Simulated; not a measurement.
Reaction (ligand exchange at a Zn–C bond): `[F][Zn][CH2]S` + CH₃OH → `C[O][Zn][F]` + CH₃SH

Computed with an electronic-structure code on PBE0-D4/def2-TZVP structures; ΔE is electronic, products minus reactants. CCSD(T)/CBS adds triple-zeta CCSD(T) − MP2 to the extrapolated MP2 energy (def2 sets, frozen cores). This one scheme is used for every species. Functionals use def2-TZVPP. B3LYP here is the variant with VWN-RPA as its local correlation; programs differ in this. HSE06 is defined as in plane-wave codes. Scalar relativity is left out up to krypton. Each species was taken in one conformer, which may not be the lowest.

`[F][Zn][CH2]S`:

Cartesian coordinates in Å:
```
F 2.461 1.810 0.584
Zn 0.927 1.004 0.336
C -0.723 0.058 0.052
S -0.463 -1.737 -0.053
H -1.287 0.419 -0.807
H -1.353 0.196 0.934
H 0.438 -1.751 -1.047
```

CH₃OH:

Z-matrix (Å, degrees):
```
C
O 1 1.409
H 1 1.097 2 112.4
H 1 1.090 2 107.0 3 -118.5
H 1 1.097 2 112.4 3 123.0
H 2 0.959 1 108.5 3 -61.6
```

`C[O][Zn][F]`:

```xyz
7

C     0.908    0.523    0.170
O    -0.115   -0.255    0.734
Zn   -1.501   -0.903   -0.129
F    -2.914   -1.599   -0.866
H     1.459   -0.006   -0.619
H     0.541    1.469   -0.250
H     1.623    0.770    0.961
```

CH₃SH:

Cartesian coordinates in Å:
```
C -0.340 0.254 -0.248
S 0.912 -1.030 -0.029
H -1.176 0.118 0.436
H -0.706 0.149 -1.270
H 0.085 1.250 -0.133
H 1.225 -0.740 1.243
```

```json
{"level": "r2SCAN-D4", "ΔE (kJ/mol)": "-31.8", "difference from CCSD(T)/CBS": "2.1"}
{"level": "HSE06-D4", "ΔE (kJ/mol)": "-25.5", "difference from CCSD(T)/CBS": "8.4"}
{"level": "BHLYP-D4", "ΔE (kJ/mol)": "-36.1", "difference from CCSD(T)/CBS": "-2.2"}
{"level": "ωB97X-V", "ΔE (kJ/mol)": "-35.1", "difference from CCSD(T)/CBS": "-1.2"}
{"level": "ωB97M-V", "ΔE (kJ/mol)": "-28.9", "difference from CCSD(T)/CBS": "5.0"}
{"level": "PBE-QIDH", "ΔE (kJ/mol)": "-31.4", "difference from CCSD(T)/CBS": "2.5"}
{"level": "revPBE", "ΔE (kJ/mol)": "-26.7", "difference from CCSD(T)/CBS": "7.2"}
{"level": "B3LYP", "ΔE (kJ/mol)": "-34.4", "difference from CCSD(T)/CBS": "-0.5"}
{"level": "BHLYP", "ΔE (kJ/mol)": "-38.5", "difference from CCSD(T)/CBS": "-4.6"}
{"level": "CAM-B3LYP", "ΔE (kJ/mol)": "-37.0", "difference from CCSD(T)/CBS": "-3.1"}
{"level": "LC-ωPBE", "ΔE (kJ/mol)": "-33.0", "difference from CCSD(T)/CBS": "0.9"}
{"level": "HF/def2-SVP", "ΔE (kJ/mol)": "-53.2", "difference from CCSD(T)/CBS": "-19.3"}
{"level": "CCSD/def2-SVP", "ΔE (kJ/mol)": "-47.2", "difference from CCSD(T)/CBS": "-13.3"}
{"level": "CCSD/def2-TZVPP", "ΔE (kJ/mol)": "-36.6", "difference from CCSD(T)/CBS": "-2.7"}
{"level": "SCS-MP2/def2-QZVPP", "ΔE (kJ/mol)": "-39.1", "difference from CCSD(T)/CBS": "-5.2"}
{"level": "HF/CBS(def2)", "ΔE (kJ/mol)": "-55.0", "difference from CCSD(T)/CBS": "-21.1"}
{"level": "CCSD(T)/CBS", "ΔE (kJ/mol)": "-33.9", "difference from CCSD(T)/CBS": "0"}
```

Largest T1 diagnostic among the species: 0.017.

In def2-TZVPP, CCSD(T) changes the Hartree–Fock value by +16.2 kJ/mol (the triples alone add +2.3 kJ/mol) and MP2 changes it by +17.9 kJ/mol. Leaving LDA and LC-ωPBE aside and taking each functional with its dispersion term where it has one, the values, not all of them listed here, spread over 12.7 kJ/mol, from B97M-V to PBE-D4. LDA lies +5.3 kJ/mol from PBE without D4. At CCSD(T), def2-SVP lies −11.5 kJ/mol from the extrapolated value and def2-TZVPP −0.4 kJ/mol.

CCSD(T)/CBS has its own doubt, a few kJ/mol, so smaller differences from it don't rank the levels.

Wall-clock times of runs on species here (6 to 7 atoms): CCSD(T)/def2-SVP single point (2 runs), 0.2 to 0.55 s each; PBE0-D4/def2-TZVPP single point (4 runs), 0.35 to 9.6 s each; r2SCAN-D4/def2-TZVPP single point (4 runs), 0.65 to 43 s each; wB97X-V/def2-TZVPP single point (4 runs), 0.9 s to 1.7 min each; PBE0-D4/def2-TZVP relaxation (4 runs), 2.7 s to 6.3 min each; CCSD(T)/def2-QZVPP single point (2 runs), 14 to 87 s each. They ran on 2 to 4 threads of Intel Xeon 6975P-C (where recorded). Some hosts were shared, and the program was a development build.
